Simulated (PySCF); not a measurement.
Problem. Write Cartesian coordinates for `[PH3]->[Pt+]1234([Cl])<-[cH]5[cH]->1[cH]->2[cH-]->3[cH]->45` (PtCpCl(PH3)) as optimised with PBE0-D3(BJ)/def2-SVP. (Singlet state.)

Solution. 
```
atom  x, y, z in Å
Pt1    0.268   -0.287   -0.662
C2    -0.757   -0.086    1.294
C3    -0.182    1.257    1.419
C4     1.183    1.130    1.366
C5     1.505   -0.296    1.249
C6     0.309   -1.039    1.408
H7    -1.816   -0.319    1.407
H8    -0.752    2.185    1.429
H9     1.915    1.935    1.329
H10    2.513   -0.711    1.236
H11    0.216   -2.119    1.505
Cl12   1.903   -0.287   -2.328
P13   -1.251   -0.328   -2.277
H14   -1.939   -1.548   -2.504
H15   -0.778   -0.063   -3.585
H16   -2.371    0.543   -2.219
```

Any rigid rotation of these coordinates is as good. Atoms count from 1 in this order. The C–Pt distances run from 2.202 Å (Pt1–C6) to 2.637 Å (Pt1–C4), a spread of 0.435 Å. P13 (phosphorus bonded to Pt and 3 H) is distorted tetrahedral (angles from 98.7° to 120.0°). The C–C distances run from 1.372 Å (C3–C4) to 1.467 Å (C2–C3), a spread of 0.095 Å. Pt1 (platinum bonded to 5 C, Cl and P) has angles from 30.2° to 169.6°.

Bonds between heavy atoms (Å): Pt1–C2 2.217, Pt1–C3 2.629, Pt1–C4 2.637, Pt1–C5 2.276, Pt1–C6 2.202, Pt1–Cl12 2.334, Pt1–P13 2.218, C2–C3 1.467, C2–C6 1.434, C3–C4 1.372, C4–C5 1.466, C5–C6 1.417.

Method used: PBE0-D3(BJ)/def2-SVP geometry optimisation, gas phase, def2 core potentials past Kr in PySCF 2.14.0.

Point group: C1 (no symmetry element, even within 0.4 Å). Whether it is a minimum is left open (no frequencies). Torsions: Pt1–C2–C3–Pt1 0°, Pt1–C2–C6–Pt1 0°, Pt1–C3–C4–Pt1 0°, Pt1–C4–C5–Pt1 0°, Pt1–C5–C6–Pt1 0°.

Cost: the PBE0-D3(BJ)/def2-SVP geometry optimisation behind this (16 atoms in its input) took 4.3 min of wall time on one thread of Intel Xeon Platinum 8581C, with a peak memory of 0.8 GiB. The host was shared with other jobs, which can slow a run.
